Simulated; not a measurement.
Values are calculated unless marked as measured or tabulated.
Th4+, configuration [Xe] 4f14 5d10 6s1.5 6p6 7s0.5 (fractional occupations, a model configuration).

Level of theory: Dirac Kohn-Sham, B86b exchange with PBE correlation, spin-unpolarised, spherical densities, finite nucleus; Fermi nuclear charge, rms radius 5.7848 fm (a radial shooting solver on a logarithmic mesh with Libxc functionals).

Energy parts (eV):
| part | energy |
|---|---|
| total | -721659.86 |
| kinetic | 872694.01 |
| electron-nucleus | -1848812.92 |
| Hartree | 266972.43 |
| exchange-correlation | -12513.38 |

Orbitals (lengths in bohr, moments of r in powers of bohr; <r^-3> diverges for s and p1/2; r(max) is where P^2 peaks; r(90%) holds 90 % of the orbital's charge):
orbital  occ.  eigenvalue (eV)  <r^-3>  r(90%)       <r^4>    r(max)
1s1/2       2        -109709.4       -  0.0261   2.204e-07  0.008452
2s1/2       2        -20353.56       -  0.0924  0.00003024   0.05021
2p1/2       2        -19631.41       -  0.0801  0.00001738   0.03601
2p3/2       4        -16198.35   32630  0.0933  0.00003171   0.04469
3s1/2       2        -5127.971       -   0.225    0.001077    0.1415
3p1/2       2        -4795.844       -   0.216   0.0009162    0.1311
3p3/2       4        -4009.572    8015   0.241    0.001421    0.1484
3d3/2       4        -3472.634    1423   0.216   0.0009055    0.1144
3d5/2       6        -3311.260    1108   0.223    0.001028    0.1190
4s1/2       2        -1316.544       -   0.475     0.02217    0.3156
4p1/2       2        -1167.154       -   0.479     0.02269    0.3116
4p3/2       4        -964.5251    2086   0.529     0.03395    0.3454
4d3/2       4        -723.5472   345.2   0.540     0.03624    0.3337
4d5/2       6        -686.0566   262.0   0.556     0.04058    0.3435
4f5/2       6        -370.0449   63.50   0.572     0.04563    0.2942
4f7/2       8        -360.4859   59.59   0.580     0.04825    0.2985
5s1/2       2        -318.1256       -   0.986      0.4167    0.6611
5p1/2       2        -261.1213       -    1.04      0.5073    0.6819
5p3/2       4        -214.6465   477.0    1.15      0.7633    0.7534
5d3/2       4        -130.7917   64.36    1.33       1.339    0.8207
5d5/2       6        -123.9175   48.29    1.37       1.511    0.8444
6s1/2     1.5         -80.4556       -    2.13       9.048     1.406
6p1/2       2         -63.4256       -    2.36       13.57     1.527
6p3/2       4         -54.7820   88.10    2.62       20.45     1.696
6d3/2       0         -33.4934   9.085    3.41       57.74     2.119
6d5/2       0         -32.5228   6.877    3.50       64.05     2.180
7s1/2     0.5         -30.2225       -    4.36       160.1     2.984
7p1/2       0         -25.0952       -    4.90       253.3     3.347
7p3/2       0         -22.9667   22.45    5.29       346.4     3.658

The highest occupied level is 7s1/2 at -30.223 eV. The configuration is held as typed, so some empty levels lie below it. Summed over all electrons, <r^2> = 50.98 bohr^2, which gives a Langevin (diamagnetic) susceptibility term of -40.4 x 10^-6 cm^3/mol. The density falls to 0.001 e/bohr^3 at r = 3.88 bohr. The electron density at the nucleus is 5.218e+06 e/bohr^3.

Timing: the run behind this needed 0.23 s on one thread (processor not recorded).
